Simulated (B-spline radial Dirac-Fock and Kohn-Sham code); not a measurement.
## Form factor and incoherent scattering function of Fm⁺

System: Fm⁺ in the configuration [Rn] 5f12 7s1.

The run's input, task.json:

```json
{"items": [{
  "Z": 100,
  "q": 1,
  "cfg": [[1, 0, 2], [2, 0, 2], [2, 1, 6], [3, 0, 2], [3, 1, 6], [3, 2, 10], [4, 0, 2], [4, 1, 6], [4, 2, 10], [4, 3, 14], [5, 0, 2], [5, 1, 6], [5, 2, 10], [5, 3, 12], [6, 0, 2], [6, 1, 6], [7, 0, 1]],
  "A": 257,
  "rrms": 5.8852,
  "do": ["scatter"],
  "s": [0.0, 0.05, 0.1, 0.15, 0.2, 0.25, 0.3, 0.35, 0.4, 0.45, 0.5, 0.6, 0.7, 0.8, 0.9, 1.0, 1.1, 1.2, 1.4, 1.6, 1.8, 2.0, 2.5, 3.0, 3.5, 4.0, 5.0, 6.0],
  "pz": [0, 0.1, 0.13, 0.18, 0.24, 0.32, 0.43, 0.57, 0.76, 1.0, 1.4, 1.8, 2.4, 3.2, 4.3, 5.8, 7.7, 10.0, 14.0, 18.0, 25.0],
  "hv_scatter": [2000, 8047.8, 20000, 30000, 100000, 200000, 500000, 1000000]
}]}
```

Run with: `python xray_run.py task.json out`

The computed values come from an atomic code on a B-spline grid: Dirac-Fock orbitals of the configuration average with a finite nucleus. f₀ is the Fourier transform of the spherical electron density, S the Waller-Hartree incoherent function, and s = sin θ/λ.

```tsv
s (Å⁻¹)	f₀	S
0	99.000	0.000
0.05	97.797	1.476
0.1	94.656	4.645
0.15	90.419	8.111
0.2	85.679	11.393
0.25	80.798	14.355
0.3	76.034	17.089
0.35	71.559	19.699
0.4	67.457	22.204
0.45	63.744	24.585
0.5	60.395	26.842
0.6	54.626	31.043
0.7	49.834	34.915
0.8	45.777	38.484
0.9	42.293	41.775
1	39.258	44.835
1.1	36.574	47.687
1.2	34.158	50.320
1.4	29.906	54.865
1.6	26.224	58.517
1.8	23.044	61.551
2	20.382	64.219
2.5	15.876	70.039
3	13.446	74.943
3.5	11.770	78.863
4	10.240	81.862
5	7.568	86.032
6	5.881	88.887
```

f₀ starts at the number of electrons, 99, and has fallen to half at s ≈ 0.71 Å⁻¹. The sum of ⟨r²⟩ over the electrons is 67.93 bohr².
